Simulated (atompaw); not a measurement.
Pseudopotential generation for Am (Z = 95): PAW (atompaw), PBEsol, scalar-relativistic.

atompaw 4.2.0.5 input, output lines left out:

```
Am 95
GGA-PBESOL scalarrelativistic loggrid 2001 logderivrange -2 5 176
7 7 6 5 0 0
7 0 1
7 1 1
6 2 0
5 3 7
0 0 0
c
c
c
c
c
c
v
c
c
c
c
c
v
c
c
c
v
c
v
3
3.00 2.30 2.75 2.20
y
0.1
n
y
0.2
n
y
3
n
y
1.95
n
custom polynom vanderbiltortho sinc
4 0 troulliermartins
3.00
3.00
3.00
3.00
3.00
3.00
3.00
3.00
```

Task: Does the generator finish with these settings?

Result: Yes, a potential is produced.

Task: Estimate the cutoffs (Ry, on a coarse ladder) from which the occupation-weighted sum of valence levels, in a spherical-Bessel basis at the reference potential, stays within 10 and 1 mRy of its value at 400 Ry.

Result: 15 Ry and 25 Ry.

Task: Does the potential have ghost states?

Result: Ghost states, extra bound levels that the all-electron valence spectrum of the same l lacks: s at -61.5 eV, p at -24.6 eV. A true bound ghost makes a file unfit for plane-wave use.

Task: Is the overlap operator S = 1 + Σ q|β⟩⟨β| positive definite (Bessel basis up to 400 Ry)?

Result: Yes: its lowest eigenvalue is 0.33 (s channel).

Task: Which valence shell sets the plane-wave cutoff?

Result: 5f: its level needs 18 Ry to come within 1 mRy, against 8 Ry for 7p.

Time and hardware: the atompaw run behind this took 11 s (wall time) on one thread (processor not recorded). Command: `atompaw < Am.input > Am.log`.
